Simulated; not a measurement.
Ionisation ladder of lutetium, from Lu XXIII to Lu XLIV. Each ion is in the ground configuration listed by NIST, and IE = E(next ion) - E(this ion). Method: scalar-relativistic Kohn-Sham, PBEsol, spin-polarised, spherical densities, finite nucleus; open shells are filled with parallel spins first (spin-orbit coupling, left out, can overturn this in heavy ions); Fermi nuclear charge, rms radius 5.37 fm; computed with a radial shooting solver on a logarithmic mesh with Libxc functionals.

species,configuration,E (hartree),"IE, Delta-SCF (eV)",-e(HOMO) (eV),HOMO,<r> HOMO (bohr),"IE, NIST (eV)",kind,error (eV)
Lu XXIII,[Kr] 4d10 4f3,-14362.3411,622.85,600.98,4f up,0.494,630,theory,-7.2
Lu XXIV,[Kr] 4d10 4f2,-14339.4519,667.41,645.01,4f up,0.485,670,theory,-2.6
Lu XXV,[Kr] 4d10 4f1,-14314.9252,713.00,690.11,4f up,0.477,713,theory,0.0
Lu XXVI,[Kr] 4d10,-14288.7230,946.68,924.55,4d,0.482,941,theory,+5.7
Lu XXVII,[Kr] 4d9,-14253.9331,992.25,969.88,4d down,0.478,985,theory,+7.2
Lu XXVIII,[Kr] 4d8,-14217.4686,1038.3,1015.7,4d down,0.473,1032,theory,+6.3
Lu XXIX,[Kr] 4d7,-14179.3123,1084.7,1062.0,4d down,0.469,1081,theory,+3.7
Lu XXX,[Kr] 4d6,-14139.4488,1131.5,1108.6,4d down,0.465,1130,theory,+1.5
Lu XXXI,[Kr] 4d5,-14097.8652,1191.2,1167.5,4d up,0.460,1178,theory,+13.2
Lu XXXII,[Kr] 4d4,-14054.0889,1240.1,1216.1,4d up,0.456,1242,theory,-1.9
Lu XXXIII,[Kr] 4d3,-14008.5167,1289.4,1265.2,4d up,0.453,1292,theory,-2.6
Lu XXXIV,[Kr] 4d2,-13961.1324,1339.1,1314.8,4d up,0.449,1345,theory,-5.9
Lu XXXV,[Kr] 4d1,-13911.9211,1389.1,1364.7,4d up,0.445,1395,theory,-5.9
Lu XXXVI,[Kr],-13860.8709,1615.6,1591.5,4p,0.442,1591,theory,+24.6
Lu XXXVII,[Ar] 3d10 4s2 4p5,-13801.4970,1665.5,1641.5,4p down,0.439,1641,theory,+24.5
Lu XXXVIII,[Ar] 3d10 4s2 4p4,-13740.2922,1714.6,1691.1,4p down,0.437,1696,theory,+18.6
Lu XXXIX,[Ar] 3d10 4s2 4p3,-13677.2808,1778.7,1753.9,4p up,0.434,1747,theory,+31.7
Lu XL,[Ar] 3d10 4s2 4p2,-13611.9150,1829.9,1805.2,4p up,0.431,1875,theory,-45.1
Lu XLI,[Ar] 3d10 4s2 4p1,-13544.6680,1880.4,1856.2,4p up,0.429,1933,theory,-52.6
Lu XLII,[Ar] 3d10 4s2,-13475.5664,2077.6,2053.4,4s,0.417,2067,theory,+10.6
Lu XLIII,[Ar] 3d10 4s1,-13399.2177,2135.2,2110.9,4s up,0.415,2126,semi-emp.,+9.7
Lu XLIV,[Ar] 3d10,-13320.7504,3612.4,3554.8,3d,0.186,3590,theory,+22.4

Reference values: NIST Atomic Spectra Database (exp. = measured, semi-emp. = semi-empirical, theory = theoretical value adopted there). Errors are taken from the NIST values before rounding. The ionisation energy per charge of the ion left behind rises most, in proportion, at Lu XLIV ([Ar] 3d10), from 49.656 to 82.101 eV. Open shells are spherical and high-spin; term and fine-structure splittings are not resolved. Spin-orbit splitting is averaged out at the scalar-relativistic level.

Time and hardware: 23 timed runs behind this needed 0.12 to 0.19 s of wall time each (median 0.16 s), on one thread (processor not recorded).
